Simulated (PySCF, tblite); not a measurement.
Species: C₈H₁₄N₂.
Cartesian coordinates in Å at the GFN2-xTB level; atoms count from 1:
```
atom  x, y, z in Å
C1     3.852   -0.654    0.108
C2     2.502   -0.187   -0.314
C3     1.948   -0.211   -1.605
N4     0.719    0.270   -1.607
N5     0.455    0.613   -0.352
C6    -0.836    1.113    0.025
C7    -1.752   -0.008    0.545
C8    -2.085   -0.980   -0.582
C9    -3.023    0.589    1.142
C10    1.498    0.349    0.464
H11    4.127   -0.212    1.063
H12    4.598   -0.382   -0.636
H13    3.864   -1.739    0.215
H14    2.398   -0.554   -2.515
H15   -0.705    1.877    0.797
H16   -1.282    1.570   -0.862
H17   -1.213   -0.549    1.332
H18   -1.176   -1.360   -1.042
H19   -2.669   -0.480   -1.351
H20   -2.662   -1.821   -0.202
H21   -3.669   -0.203    1.515
H22   -2.791    1.258    1.967
H23   -3.571    1.150    0.388
H24    1.463    0.569    1.513
```

Level of theory: PBE0/pcSseg-1 in PySCF (dipole) on a GFN2-xTB geometry, gas phase.

Masses are those of the commonest isotopes; rigid-rotor values at the optimised geometry. The values belong to one conformer with, in the numbering `[CH3:1][c:2]1[cH:3][n:4][n:5]([CH2:6][CH:7]([CH3:8])[CH3:9])[cH:10]1`, N4–N5–C6–C7 94°, N5–C6–C7–C8 -67°.

(1) Give the principal moments of inertia and the rotational constants in cm⁻¹.

(2) Classify the top.

(3) Is it planar, by Δ = Ic − Ia − Ib?

(4) Where do the levels up to J = 3 lie, in MHz?

(5) Which types of transition are allowed, and where do some lines up to J = 3 fall?

(6) Estimate the classical rotational partition function at 25 K, 200 K and 298.15 K.

Results:

(1) Ia = 154.88, Ib = 721.65, Ic = 768.45 u·Å²; 505379 MHz·u·Å²/I gives 3263, 700.3 and 657.7 MHz, that is A = 0.10884, B = 0.02336, C = 0.02194 cm⁻¹.

(2) A near-prolate asymmetric top. Ray's parameter κ = (2B − A − C)/(A − C) = -0.967; −1 is the prolate and +1 the oblate limit.

(3) Not planar: Δ = Ic − Ia − Ib = -108.09 u·Å². For a rigid frame Δ = −2 Σ m c², so Σ m c² = 54.04 u·Å² lies off the ab plane: 15.79 from hydrogen and 38.25 from heavier atoms. The atom farthest from that plane is 1.94 Å away.

(4) Above 0(0,0):
J = 1: 1(0,1) 1358, 1(1,1) 3921, 1(1,0) 3963
J = 2: 2(0,2) 4073, 2(1,2) 6594, 2(1,1) 6722, 2(2,1) 14410, 2(2,0) 14410
J = 3: 3(0,3) 8145, 3(1,3) 10604, 3(1,2) 10859, 3(2,2) 18484, 3(2,1) 18486, 3(3,1) 31404, 3(3,0) 31404

(5) The dipole components are |μa| = 0.62 D, |μb| = 2.09 D, |μc| = 0.47 D. The squared components, which scale the intensities, stand as 0.09 : 1.00 : 0.05 (a : b : c). Some lines, for components of 0.1 D or more:

```json
{"type": "c", "branch": "Q", "J(Ka,Kc)": "1(1,1) ← 1(0,1)", "MHz": "2563", "lower level (cm⁻¹)": "0.045"}
{"type": "b", "branch": "Q", "J(Ka,Kc)": "1(1,0) ← 1(0,1)", "MHz": "2605", "lower level (cm⁻¹)": "0.045"}
{"type": "b", "branch": "Q", "J(Ka,Kc)": "2(1,1) ← 2(0,2)", "MHz": "2648", "lower level (cm⁻¹)": "0.136"}
{"type": "c", "branch": "R", "J(Ka,Kc)": "1(1,0) ← 0(0,0)", "MHz": "3963", "lower level (cm⁻¹)": "0.000"}
{"type": "a", "branch": "R", "J(Ka,Kc)": "3(2,2) ← 2(2,1)", "MHz": "4074", "lower level (cm⁻¹)": "0.481"}
{"type": "a", "branch": "R", "J(Ka,Kc)": "3(1,2) ← 2(1,1)", "MHz": "4138", "lower level (cm⁻¹)": "0.224"}
{"type": "b", "branch": "R", "J(Ka,Kc)": "2(1,2) ← 1(0,1)", "MHz": "5236", "lower level (cm⁻¹)": "0.045"}
{"type": "c", "branch": "R", "J(Ka,Kc)": "3(1,2) ← 2(0,2)", "MHz": "6786", "lower level (cm⁻¹)": "0.136"}
{"type": "b", "branch": "Q", "J(Ka,Kc)": "3(2,1) ← 3(1,2)", "MHz": "7627", "lower level (cm⁻¹)": "0.362"}
{"type": "b", "branch": "Q", "J(Ka,Kc)": "2(2,1) ← 2(1,2)", "MHz": "7816", "lower level (cm⁻¹)": "0.220"}
{"type": "c", "branch": "R", "J(Ka,Kc)": "2(2,0) ← 1(1,0)", "MHz": "10447", "lower level (cm⁻¹)": "0.132"}
{"type": "c", "branch": "R", "J(Ka,Kc)": "2(2,1) ← 1(1,1)", "MHz": "10489", "lower level (cm⁻¹)": "0.131"}
{"type": "b", "branch": "R", "J(Ka,Kc)": "2(2,0) ← 1(1,1)", "MHz": "10490", "lower level (cm⁻¹)": "0.131"}
{"type": "b", "branch": "R", "J(Ka,Kc)": "3(2,2) ← 2(1,1)", "MHz": "11762", "lower level (cm⁻¹)": "0.224"}
{"type": "c", "branch": "R", "J(Ka,Kc)": "3(2,2) ← 2(1,2)", "MHz": "11890", "lower level (cm⁻¹)": "0.220"}
{"type": "b", "branch": "Q", "J(Ka,Kc)": "3(3,0) ← 3(2,1)", "MHz": "12918", "lower level (cm⁻¹)": "0.617"}
```

(6) Point group C1, symmetry number σ = 1; q = (√π/σ)·√((kT/h)³/(ABC)), k/h = 20836.6 MHz/K: 17200 at 25 K, 389000 at 200 K, 708000 at 298.15 K.

Its GFN2-xTB frequencies are all real (lowest 15 cm⁻¹). These are rigid-rotor constants of the computed structure; measured ground-state constants (B0) also hold zero-point vibration. A rigid rotor knows nothing of internal rotation, which can split or shift real lines. Quadrupole hyperfine structure (14N) is left out.

One of the runs behind this, the PBE0/pcSseg-1 NMR shielding run (24 atoms in its input), took 2.6 min of wall time on one thread (processor not recorded).
